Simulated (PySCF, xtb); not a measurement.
Al(H)2(Me)(MeCN) (C3H8AlN), SMILES CC#N.[CH3][AlH2] (of its parts, which are bonded in the computed structure), neutral, multiplicity 1.

xtb with GFN2-xTB at its own geometry gives an orbital gap of 1.99 eV and a dipole moment of 7.05 D.

Geometry optimised at B3LYP-D3(BJ)/def2-SVP. The structure was generated by enumeration; whether it is a known compound was not checked.

### Question
What does PBE0/def2-TZVP (PySCF) give? (Estimate from the structure and the level; the computed values follow.)

### Answer
gap 6.04 eV (levels -6.86 and -0.81 eV), dipole 8.20 D.
